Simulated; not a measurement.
The numbers below are computed, except where a source is named.
All-electron atom: Cm in [Rn] 5f7 6d1 7s1.5 7p0.5 (fractional occupations, a model configuration). Level of theory: scalar-relativistic Kohn-Sham, PBE, spin-polarised, spherical densities, finite nucleus; open shells are filled with parallel spins first (spin-orbit coupling, left out, can overturn this in heavy ions); Fermi nuclear charge, rms radius 5.8153 fm (a radial shooting solver on a logarithmic mesh with Libxc functionals).

Unscreened Slater integrals over Kohn-Sham orbitals (hartree). They are taken over the spin-up orbitals.

| integral | value |
|---|---|
| F0(7p,7p) | 0.16156 |
| F2(7p,7p) | 0.086324 |
| F0(7p,6d) | 0.19545 |
| F2(7p,6d) | 0.072737 |
| G1(7p,6d) | 0.055017 |
| G3(7p,6d) | 0.037712 |
| F0(7p,7s) | 0.18824 |
| G1(7p,7s) | 0.097239 |
| F0(7p,5f) | 0.21119 |
| F2(7p,5f) | 0.027968 |
| G2(7p,5f) | 0.0066418 |
| G4(7p,5f) | 0.0058814 |
| F0(6d,6d) | 0.30401 |
| F2(6d,6d) | 0.15323 |
| F4(6d,6d) | 0.099343 |
| F0(6d,7s) | 0.26437 |
| G2(6d,7s) | 0.10652 |
| F0(6d,5f) | 0.39058 |
| F2(6d,5f) | 0.11592 |
| F4(6d,5f) | 0.059600 |
| G1(6d,5f) | 0.065370 |
| G3(6d,5f) | 0.047976 |
| G5(6d,5f) | 0.035851 |
| F0(7s,7s) | 0.24254 |
| F0(7s,5f) | 0.30819 |
| G3(7s,5f) | 0.016885 |
| F0(5f,5f) | 0.75255 |
| F2(5f,5f) | 0.37119 |
| F4(5f,5f) | 0.24135 |
| F6(5f,5f) | 0.17681 |

Derived for the open shells (J is the average intra-shell exchange parameter used in DFT+U). 5f: F4/F2 = 0.650, F6/F2 = 0.476, J = (286 F2 + 195 F4 + 250 F6)/6435 = 0.03068 hartree. 6d: Racah B = F2/49 - 5 F4/441 = 0.002001 hartree, C = 35 F4/441 = 0.007884 hartree, C/B = 3.94, F4/F2 = 0.648, J = (F2 + F4)/14 = 0.01804 hartree. 7p: J = F2/5 = 0.01726 hartree.

The run behind this took 0.35 s of wall time on one thread (processor not recorded).
